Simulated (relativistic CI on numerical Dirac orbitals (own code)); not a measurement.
# Energy levels of Pu⁸²⁺

Computed by Dirac-Coulomb-Breit CI, KLI orbitals optimised for each configuration, a model potential for QED, unscaled Slater integrals (own radial code, finite nucleus).

CI space (outside the closed core [Ne]): 3s2, 3s.3p, 3p2, 3s.3d, 3d2, 3p.3d, 3p.4s, 3d.4s, 3s.4s, 3s.4p, 3s.4d, 3s.4f, 3s.5s, 3s.5p, 4s2, 3s.5d. Levels of other configurations are missing.

```
No.  Configuration  Term  J  E (10³ cm⁻¹)    %  Landé g  jj configuration (%)
  1            3s2    1S  0           0.0   99                    closed (99)
  2          3s.3p   3P°  0        1691.7  100                 3s 3p1/2 (100)
  3          3s.3p   3P°  1        1875.6   69    1.313        3s 3p1/2 (100)
  4            3p2    3P  0        4004.4   67                   3p1/2^2 (99)
  5          3s.3p   3P°  2       11292.7  100    1.474        3s 3p3/2 (100)
  6          3s.3p   1P°  1       11702.8   69    1.132        3s 3p3/2 (100)
  7            3p2    1D  2       13368.9   47    1.114      3p1/2 3p3/2 (70)
  8            3p2    3P  1       13438.6  100    1.475     3p1/2 3p3/2 (100)
  9          3s.3d    3D  1       13623.8  100    0.482        3s 3d3/2 (100)
 10          3s.3d    3D  2       13841.3   52    1.112         3s 3d3/2 (70)
 11          3p.3d   3F°  2       15428.7   75    0.738     3p1/2 3d3/2 (100)
 12          3s.3d    3D  3       15636.0  100    1.310        3s 3d5/2 (100)
 13          3s.3d    1D  2       15820.4   65    1.039         3s 3d5/2 (98)
 14          3p.3d   3D°  1       15840.5   51    0.808     3p1/2 3d3/2 (100)
 15          3p.3d   3P°  2       17668.4   48    1.267     3p1/2 3d5/2 (100)
 16          3p.3d   3F°  3       17711.1   48    1.089     3p1/2 3d5/2 (100)
 17            3p2    3P  2       23109.9   66    1.305         3p3/2^2 (100)
 18            3p2    1S  0       23329.0   67                  3p3/2^2 (100)
 19          3p.3d   3D°  2       25194.1   52    1.033     3p3/2 3d3/2 (100)
 20          3p.3d   3F°  3       25299.4   51    1.055      3p3/2 3d3/2 (99)
 21          3p.3d   3P°  0       25306.0  100              3p3/2 3d3/2 (100)
 22          3p.3d   3P°  1       25307.1   56    1.065     3p3/2 3d3/2 (100)
 23          3p.3d   3F°  4       27081.1  100    1.227     3p3/2 3d5/2 (100)
 24          3p.3d   3P°  2       27206.3   44    1.203     3p3/2 3d5/2 (100)
 25          3p.3d   3D°  3       27397.9   67    1.202     3p3/2 3d5/2 (100)
 26            3d2    3F  2       27406.5   70    0.763         3d3/2^2 (100)
 27          3p.3d   1P°  1       27541.9   62    1.061     3p3/2 3d5/2 (100)
 28            3d2    3P  0       27711.5   65                  3d3/2^2 (100)
 29            3d2    3F  3       29372.9  100    1.061     3d3/2 3d5/2 (100)
 30            3d2    3P  2       29501.0   50    1.150     3d3/2 3d5/2 (100)
 31            3d2    1G  4       29531.1   76    1.037     3d3/2 3d5/2 (100)
 32            3d2    3P  1       29569.4  100    1.480     3d3/2 3d5/2 (100)
 33            3d2    3F  4       31433.3   76    1.168         3d5/2^2 (100)
 34            3d2    1D  2       31553.2   48    1.186         3d5/2^2 (100)
 35            3d2    1S  0       31855.6   65                   3d5/2^2 (99)
 36          3s.4s    3S  1       47115.2  100    1.976           3s 4s (100)
 37          3s.4s    1S  0       47295.5  100                    3s 4s (100)
 38          3s.4p   3P°  0       47987.2  100                 3s 4p1/2 (100)
 39          3s.4p   3P°  1       48001.7   67    1.310        3s 4p1/2 (100)
 40          3p.4s   3P°  0       49107.1  100                 3p1/2 4s (100)
 41          3p.4s   3P°  1       49116.9   67    1.309        3p1/2 4s (100)
 42          3s.4p   3P°  2       51889.4  100    1.482        3s 4p3/2 (100)
 43          3s.4p   1P°  1       51940.6   67    1.157        3s 4p3/2 (100)
 44          3s.4d    3D  1       52735.5  100    0.491        3s 4d3/2 (100)
 45          3s.4d    3D  2       52744.0   62    1.084        3s 4d3/2 (100)
```

Energies count from the lowest computed level; ° marks odd parity. Filled j subshells are mostly left out of the jj labels.

The mean weight of the leading LS term, summed over parents, in these 45 levels is 75 %, and that of the leading jj configuration (from the same eigenvectors) 98 %, so the LS labels are nominal.

At this charge energies of transitions that change n are usually good to better than 1 %, and those within a shell (Δn = 0) to a few per cent.

LS names give the leading component of a level, which can be under half, so a name can repeat, a term be missing and a line seem to break the LS rules.

Timing: the calculation behind this took 0.47 s (wall time) on one thread (processor not recorded).
